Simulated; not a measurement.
# Competing steps

Reactants: CH₅ClGaN ([CH3][Ga]([NH2])[Cl]) (brackets give SMILES or just the links). Saddle points were found for several chosen steps; others may exist. Gas-phase electronic energies, without zero-point energy, by CCSD(T) at an estimated basis limit (MP2 extrapolated from triple and quadruple zeta, plus CCSD(T) − MP2 in triple zeta); the program, def2-TZVPP and QZVPP, frozen cores, on PBE0-D4/def2-TZVP structures. Extrapolation: Hartree–Fock as exp(−7.88 √X), correlation as X^−2.97. No counterpoise correction.

Problem. Rank the steps by the energy of their saddle points, lowest first, and give each saddle's height above the lowest. (Judge from chemistry; the value comes from the calculation.)
A. 1,2-elimination, to CH₂ClGa ([CH2][Ga][Cl]) + NH₃, still joined by a dative Ga–N bond (breaks or loosens C–H, Ga–N; forms H–N)
B. 1,2-elimination, to GaNHCl ([NH][Ga][Cl]) + CH₄ (breaks or loosens C–Ga, H–N; forms C–H)

Solution. Computed: A (0.0 kJ/mol), B (51.2 kJ/mol). Heights count from the lowest.

The lowest of these saddles lies at 297.4 kJ/mol relative to the reactant.

Problem. Does the lowest of these saddles lead to the lowest end structure (the products still in contact)? (A judgement: the text doesn't fix the answer.)

Solution. Computed: Yes. Relative to the reactant, the ends lie at 202.0 (CH₂ClGa ([CH2][Ga][Cl]) + NH₃); 243.5 (GaNHCl ([NH][Ga][Cl]) + CH₄) kJ/mol.

No T1 diagnostic of these runs exceeds 0.018. The restricted Hartree–Fock reference is unstable towards an unrestricted one at one or more of these structures. The filled d shells of Ga are correlated in sets not built for that, so values that involve them are less sure.

For scale, one of the runs: CCSD(T)/def2-TZVPP, 222 basis functions, launched by `dft run in.yaml --threads 4 --pin off --events-out ev --progress --plain --max-ram 9574MiB`. Time: 3 min of wall clock on 4 CPU threads of an Arm Neoverse N1; the host was shared. Peak host memory: 3.5 GiB.
